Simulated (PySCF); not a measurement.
Start geometry of Ag(dadH)F2 (`[F][Ag]1([F])<-[NH]=CC=[NH]->1`) [radical] from GFN2-xTB (Å):
```
atom  x, y, z in Å
Ag1   -1.0218   -1.0183    0.0024
N2     0.9446   -0.8894    0.0088
C3     1.3604    0.3752   -0.0004
C4     0.3795    1.3596   -0.0037
N5    -0.8867    0.9487   -0.0093
H6     1.6590   -1.6093    0.0077
H7     2.4178    0.6112   -0.0030
H8     0.6202    2.4157   -0.0038
H9    -1.6024    1.6668   -0.0089
F10   -2.8880   -0.9755    0.0005
F11   -0.9826   -2.8847    0.0096
```

What comes out of this run: PBE0-D3(BJ)/def2-SVP geometry optimisation, gas phase, def2 core potentials past Kr in PySCF 2.14.0?

```
atom  x, y, z in Å
Ag1   -1.2024   -1.1937   -0.0090
N2     1.0341   -0.8499    0.0265
C3     1.4182    0.3584    0.0099
C4     0.3692    1.4177    0.0034
N5    -0.8418    1.0436   -0.0289
H6     1.7625   -1.5651    0.0257
H7     2.4744    0.6670    0.0003
H8     0.6875    2.4709    0.0251
H9    -1.5510    1.7780   -0.0299
F10   -3.1700   -0.9641   -0.0217
F11   -0.9809   -3.1629   -0.0014
```

The energy falls by 30.5 kJ/mol over 40 energy and gradient evaluations, the largest force component goes from 0.0152 to 3.4e-04 Eh/bohr, and the atoms move by 0.163 Å rms after alignment. The bond that changes most is Ag1–N5 (ends: silver bonded to 2 F and 2 N; nitrogen bonded to Ag, C and H), which lengthens by 0.295 Å. Bonds longer at the end by more than 0.005 Å: 9 of 11; shorter: 2. Among the angles that change most is F10–Ag1–F11, from 92.5° to 103.1°. Rotational constants go from 3562, 1661, 1133 to 2991, 1399, 953.2 MHz. The orientation of the end geometry is arbitrary; only internal coordinates are fixed.

The run used 135 basis functions and 379 SCF cycles in all. On an x86-64 server with one thread, shared host, this took 10 min.

No PBE0-D3(BJ)/def2-SVP frequencies stand behind this structure, so it isn't proved a minimum. ⟨S²⟩ = 0.757 (exact for a doublet: 0.75).

Caution for open-shell metal species: one SCF solution and one stationary point were followed, and a lower state or a bent or distorted shape isn't ruled out.
